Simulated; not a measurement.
The numbers below are computed, except where a source is named.
The mean radii <r> (bohr) of the occupied orbitals of an atom or ion are listed with their occupations. Level of theory: Dirac Kohn-Sham, BLYP, spin-unpolarised, spherical densities, finite nucleus; Fermi nuclear charge, rms radius of each element as measured or else 0.836 A^(1/3) + 0.57 fm (a radial shooting solver on a logarithmic mesh with Libxc functionals).

| orbital | occ. | <r> |
|---|---|---|
| 1s1/2 | 2 | 0.009826 |
| 2s1/2 | 2 | 0.04027 |
| 2p1/2 | 2 | 0.03121 |
| 2p3/2 | 4 | 0.04461 |
| 3s1/2 | 2 | 0.1068 |
| 3p1/2 | 2 | 0.09860 |
| 3p3/2 | 4 | 0.1225 |
| 3d3/2 | 4 | 0.1043 |
| 3d5/2 | 6 | 0.1108 |
| 4s1/2 | 2 | 0.2291 |
| 4p1/2 | 2 | 0.2244 |
| 4p3/2 | 4 | 0.2678 |
| 4d3/2 | 4 | 0.2591 |
| 4d5/2 | 6 | 0.2706 |
| 4f5/2 | 6 | 0.2497 |
| 4f7/2 | 8 | 0.2551 |
| 5s1/2 | 2 | 0.4514 |
| 5p1/2 | 2 | 0.4579 |
| 5p3/2 | 4 | 0.5398 |
| 5d3/2 | 4 | 0.5662 |
| 5d5/2 | 6 | 0.5891 |
| 6s1/2 | 2 | 0.8615 |
| 5f5/2 | 6 | 0.6511 |
| 6p1/2 | 2 | 0.8965 |
| 5f7/2 | 5 | 0.6627 |

Name the element and its charge.

Answer. Z = 112, copernicium, charge +19: Cn19+ in [Hg] 5f(5/2: 6, 7/2: 5) 6p(1/2: 2, 3/2: 0). The 1s radius gives Z: for a bare nucleus <r> = (2 gamma + 1)/(2Z) with gamma = sqrt(1 - (Z/c)^2), 0.009609 bohr for Z = 112, and screening makes it slightly larger (0.009826 here). The occupations add up to 93, and the charge is Z minus that.

The run behind this took 0.26 s of wall time on one thread (processor not recorded).
